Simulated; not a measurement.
Isoelectronic series with 17 electrons, each ion in its NIST ground configuration. All-electron calculation, Dirac Kohn-Sham, LDA (Slater exchange, Perdew-Wang correlation), spin-unpolarised, spherical densities, finite nucleus; open shells fill j = l - 1/2 first; Fermi nuclear charge, rms radius of each element as measured or else 0.836 A^(1/3) + 0.57 fm. Program: a radial shooting solver on a logarithmic mesh with Libxc functionals. Total energies (hartree) and orbital eigenvalues (eV):

Es82+: configuration [Ne] 3s2 3p5; E (hartree) -25038.3514; 3p3/2 -11679.40; 3p1/2 -13200.86; 3s1/2 -13487.28; 2p3/2 -27754.35
Fm83+: configuration [Ne] 3s2 3p5; E (hartree) -25659.0642; 3p3/2 -11960.79; 3p1/2 -13565.26; 3s1/2 -13856.21; 2p3/2 -28392.06
Md84+: configuration [Ne] 3s2 3p5; E (hartree) -26292.0997; 3p3/2 -12245.84; 3p1/2 -13937.51; 3s1/2 -14233.05; 2p3/2 -29037.45
No85+: configuration [Ne] 3s2 3p5; E (hartree) -26937.5515; 3p3/2 -12534.57; 3p1/2 -14317.84; 3s1/2 -14617.90; 2p3/2 -29690.56
Lr86+: configuration [Ne] 3s2 3p5; E (hartree) -27595.2533; 3p3/2 -12827.02; 3p1/2 -14706.46; 3s1/2 -15010.69; 2p3/2 -30351.44
Rf87+: configuration [Ne] 3s2 3p5; E (hartree) -28266.5556; 3p3/2 -13123.17; 3p1/2 -15103.69; 3s1/2 -15412.19; 2p3/2 -31020.04
Db88+: configuration [Ne] 3s2 3p5; E (hartree) -28951.3789; 3p3/2 -13423.06; 3p1/2 -15509.80; 3s1/2 -15822.40; 2p3/2 -31696.42
Sg89+: configuration [Ne] 3s2 3p5; E (hartree) -29650.1353; 3p3/2 -13726.69; 3p1/2 -15925.07; 3s1/2 -16241.58; 2p3/2 -32380.58
Bh90+: configuration [Ne] 3s2 3p5; E (hartree) -30363.2612; 3p3/2 -14034.09; 3p1/2 -16349.83; 3s1/2 -16670.00; 2p3/2 -33072.55
Hs91+: configuration [Ne] 3s2 3p5; E (hartree) -31091.4935; 3p3/2 -14345.26; 3p1/2 -16784.44; 3s1/2 -17108.11; 2p3/2 -33772.33

Cost: 10 timed runs behind this took 0.05 to 0.06 s of wall time each (median 0.06 s), on one thread (processor not recorded).
